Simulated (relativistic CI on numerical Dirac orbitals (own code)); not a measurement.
Radial Dirac CI calculation of Bk.

Command:

```sh
python run_levels.py task.json out
```

Input:

```
atom Bk  Z=97  charge=0  electrons=97
nucleus A=247  rms_radius_fm=5.8153
hamiltonian dirac-coulomb  breit=on  qed=on  c_scale=1.25
orbitals kli  potential=per-configuration
slater_scale 1
correlation none
mixing on
grid step=0.0125 r_max=323.6
scf mixing=0.4 start=bare max_iterations=150 tolerance=0.0001 node_fill=0.05
configurations
  [Rn] 5f9 7s2
  [Rn] 5f10 7s
  [Rn] 5f11
end
```

Output:

```
SCF 1: [Rn] 5f9 7s2
 iter      energy (Ha)   residual   last orbital (Ha)
    1    -27044.320074   2.27e+01   -100.48637
    2    -29685.229780   1.44e+01    -44.65158
    3    -29471.417447   2.17e+01     -0.84348
    4    -29779.680531   1.55e+01     -1.22483
    5    -29313.831770   1.74e+01     -2.00803
    6    -30708.099957   5.45e+00     -0.05496
    7    -30808.418772   3.16e+00     -0.08060
    8    -30767.155579   4.27e+00     -0.06890
    9    -30851.311141   6.84e-01     -0.15305
   10    -30852.666197   2.46e-01     -0.19012
   11    -30850.980009   6.15e-01     -0.27850
   12    -30852.719787   7.69e-02     -0.21448
   13    -30852.772625   1.73e-01     -0.18014
   14    -30852.798791   9.86e-02     -0.17921
   15    -30852.802777   1.94e-02     -0.17709
   16    -30852.796880   1.43e-02     -0.17655
   17    -30852.799467   2.56e-03     -0.17690
   18    -30852.799406   2.89e-03     -0.17701
   19    -30852.799400   2.98e-03     -0.17697
   20    -30852.800269   4.86e-03     -0.17941
   21    -30852.799836   1.76e-03     -0.17926
   22    -30852.799533   5.30e-04     -0.17912
   23    -30852.799616   1.63e-05     -0.17915
SCF 2: [Rn] 5f10 7s
 iter      energy (Ha)   residual   last orbital (Ha)
    1    -26994.392175   2.28e+01   -100.48637
    2    -29674.457157   1.45e+01    -44.58132
    3    -29440.795124   2.24e+01     -0.84025
    4    -29793.103055   1.54e+01     -1.27774
    5    -29345.589637   1.71e+01     -2.03531
    6    -30699.468092   5.63e+00     -0.05671
    7    -30810.977729   3.13e+00     -0.06797
    8    -30784.665277   3.88e+00     -0.06047
    9    -30848.565510   1.06e+00     -0.08766
   10    -30820.529214   2.68e+00     -0.14586
   11    -30818.578690   2.91e+00     -0.16516
   12    -30820.846119   2.65e+00     -0.15113
   13    -30819.693380   2.79e+00     -0.13860
   14    -30818.252970   2.95e+00     -0.11139
   15    -30819.724350   2.79e+00     -0.16041
   16    -30818.378369   2.95e+00     -0.12780
   17    -30818.647462   2.91e+00     -0.14042
   18    -30843.490743   2.15e+00     -1.18066
   19    -30850.144115   1.37e+00     -0.85914
   20    -30851.707665   9.54e-01     -0.59308
   21    -30852.641377   4.11e-01     -0.37258
   22    -30852.432382   5.89e-01     -0.37467
   23    -30852.606898   4.32e-01     -0.32282
   24    -30852.683781   3.08e-01     -0.27088
   25    -30852.692080   2.87e-01     -0.25646
   26    -30852.433739   4.67e-01     -0.13991
   27    -30852.731957   6.49e-02     -0.19657
   28    -30852.731695   6.41e-02     -0.19954
   29    -30852.732397   6.75e-02     -0.19409
   30    -30852.732194   6.70e-02     -0.19520
   31    -30852.732096   6.82e-02     -0.19385
   32    -30852.729623   6.01e-02     -0.20759
   33    -30852.729802   6.08e-02     -0.20659
   34    -30852.709254   2.80e-01     -0.33046
   35    -30852.727907   7.27e-02     -0.19370
      ... 38 steps not shown
SCF 3: [Rn] 5f11
 iter      energy (Ha)   residual   last orbital (Ha)
   23    -30852.477837   1.72e-01     -0.78360
   24    -30852.485781   1.39e-01     -0.76771
   25    -30852.485717   1.39e-01     -0.76786
   26    -30852.473193   8.09e-02     -0.68992
   27    -30852.492769   1.19e-02     -0.70441
   28    -30852.485865   3.49e-02     -0.69511
   29    -30852.491049   3.50e-03     -0.70023
   30    -30852.491941   5.00e-03     -0.70244
   31    -30852.491295   1.12e-03     -0.70092
   32    -30852.491334   7.71e-04     -0.70101
   33    -30852.491473   4.62e-04     -0.70130
   34    -30852.491412   9.37e-05     -0.70117
orbital energies (Ha): 5d3/2 -4.7011  5d5/2 -4.4341  6s -1.7291  6p1/2 -1.0539  6p3/2 -0.8231  5f5/2 -0.2896  5f7/2 -0.2533  7s -0.1792
configuration averages (Ha): Dirac-Coulomb, Breit, QED
  5f9 7s2                     -30852.799616   27.291983   22.516062
  5f10 7s                     -30852.729176   27.289861   22.515139
  5f11                        -30852.491412   27.288469   22.514534
levels: no., configuration, term, J, E (cm-1), weight
   1 5f9 7s2                6H*  15/2             0.0  0.89
   2 5f9 7s2                6H*  13/2          4008.8  0.93
   3 5f9 7s2                6H*  11/2          6196.2  0.76
   4 5f9 7s2                6F*  11/2          7798.4  0.80
   5 5f9 7s2                6H*  9/2           7976.6  0.56
   6 5f9 7s2                6F*  9/2           8597.8  0.55
   7 5f9 7s2                6H*  7/2           9663.9  0.85
   8 5f9 7s2                6H*  5/2          10763.9  0.86
   9 5f9 7s2                6F*  7/2          10878.1  0.84
  10 5f9 7s2                6F*  5/2          12450.1  0.87
  11 5f9 7s2                6F*  3/2          12922.8  0.78
  12 5f9 7s2                6F*  1/2          13657.5  0.82
  13 5f9 7s2                4I*  15/2         16801.4  0.35
  14 5f9 7s2                4F*  9/2          17818.9  0.48
lowest total energy -30803.215716 Ha
end: converged
```

Against the reference input this run has: start potential bare, speed of light × 1.25, SCF tolerance 0.0001. The reference run ends at -32105.484383 Ha with Breit and QED terms. With a changed speed of light or nuclear radius the levels are not those of the real ion, and the QED model is not rescaled.

With so few configurations and no correlation, terms lie too far apart (by 10 to 50 % or more near neutrality), their order can be wrong, and levels of other configurations are missing. Terms and fine structure of an open d or f shell near neutrality can be off by tens of per cent either way.
